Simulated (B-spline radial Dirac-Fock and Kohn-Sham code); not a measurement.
**L-shell conversion coefficients of Pu against transition energy**

Method: a Dirac-Hartree-Slater potential of the neutral atom with a Latter tail (no hole, which puts coefficients of high multipoles low close above an edge), finite nucleus with surface currents. Computed with a B-spline atomic structure program. Subshells within 1 keV of threshold and pair formation are left out.

| energy (keV) | E1 | E2 | E3 | E4 | E5 | M2 |
| --- | --- | --- | --- | --- | --- | --- |
| 29.5 | 2.42 | 4190 | 287000 | 5.52e+06 | 6.28e+07 | 15900 |
| 41.9 | 0.979 | 751 | 38600 | 780000 | 1.10e+07 | 3100 |
| 48.1 | 0.683 | 384 | 17600 | 344000 | 4.89e+06 | 1650 |
| 50 | 0.617 | 318 | 14100 | 273000 | 3.86e+06 | 1380 |
| 73.2 | 0.227 | 50.9 | 1630 | 26600 | 336000 | 251 |
| 99.7 | 0.101 | 11.9 | 292 | 3970 | 42900 | 66.2 |
| 100 | 0.101 | 11.7 | 287 | 3900 | 42000 | 65.3 |
| 197 | 0.0180 | 0.559 | 7.57 | 65.1 | 461 | 4.19 |
| 200 | 0.0173 | 0.524 | 7.01 | 59.6 | 418 | 3.95 |
| 395 | 0.00356 | 0.0362 | 0.263 | 1.38 | 6.21 | 0.336 |
| 415 | 0.00320 | 0.0304 | 0.211 | 1.07 | 4.68 | 0.284 |
| 434 | 0.00291 | 0.0261 | 0.174 | 0.856 | 3.62 | 0.245 |
| 443 | 0.00279 | 0.0243 | 0.159 | 0.772 | 3.23 | 0.228 |
| 488 | 0.00228 | 0.0177 | 0.106 | 0.480 | 1.89 | 0.166 |
| 500 | 0.00216 | 0.0163 | 0.0960 | 0.427 | 1.65 | 0.153 |
| 597 | 0.00151 | 0.00944 | 0.0475 | 0.187 | 0.647 | 0.0870 |
| 611 | 0.00145 | 0.00882 | 0.0435 | 0.168 | 0.575 | 0.0809 |
| 618 | 0.00141 | 0.00853 | 0.0417 | 0.160 | 0.542 | 0.0781 |
| 759 | 0.000952 | 0.00481 | 0.0198 | 0.0662 | 0.198 | 0.0416 |
| 1000 | 0.000574 | 0.00240 | 0.00810 | 0.0227 | 0.0579 | 0.0185 |
| 1440 | 0.000303 | 0.00106 | 0.00290 | 0.00667 | 0.0141 | 0.00671 |
| 1940 | 0.000183 | 0.000571 | 0.00138 | 0.00280 | 0.00522 | 0.00304 |
| 1970 | 0.000179 | 0.000553 | 0.00133 | 0.00268 | 0.00498 | 0.00292 |
| 2000 | 0.000174 | 0.000537 | 0.00128 | 0.00258 | 0.00476 | 0.00280 |

Q: How fast do they fall between 1940 and 2000 keV?

A: As powers of the energy: E1 E^-1.67, E2 E^-2.02, E3 E^-2.37, E4 E^-2.73, E5 E^-3.09, M2 E^-2.61. Within one type (E or M) the higher multipoles fall faster.
